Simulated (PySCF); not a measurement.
# Np⁵⁴⁺: ionisation energy

Np⁵⁴⁺ [Kr] 4d3 (4F) → Np⁵⁵⁺ [Kr] 4d2 (3F), as a difference of total energies. All numbers are calculated (PySCF 2.14, the spin-free X2C one-electron Hamiltonian (Gaussian nucleus), in an even-tempered Gaussian basis (18 s from 7.4 bohr⁻², ratio 2.5; 14 p from 9.7 bohr⁻², ratio 2.5; 8 d from 9.7 bohr⁻², ratio 2.5; 4 f from 41 bohr⁻², ratio 2.7; 3 g from 62 bohr⁻², ratio 2.7)). Correlated levels: outer shells: [Ar] 3d10 frozen; virtual orbitals above 40 to 60 times the deepest correlated orbital energy dropped. The calculations carry no spin-orbit coupling.

| method | ionisation energy (eV) |
| --- | --- |
| UHF | 3226.6 |
| LDA | 3228.0 |
| PBE | 3228.2 |
| PBE0 | 3228.3 |
| r2SCAN | 3228.8 |
| MP2 (outer shells) | 3226.5 |
| SCS-MP2 (outer shells) | 3226.4 |

Spin-orbit coupling is strong in these open shells (close to jj coupling). The scalar numbers leave it out and a first-order estimate fails, so it can dominate the gap to the real levels.

Breit and QED terms and the two-electron picture change are absent.

For comparison: 3255 ± 5 eV (theoretical estimate listed by NIST; NIST Atomic Spectra Database, ionization energies).
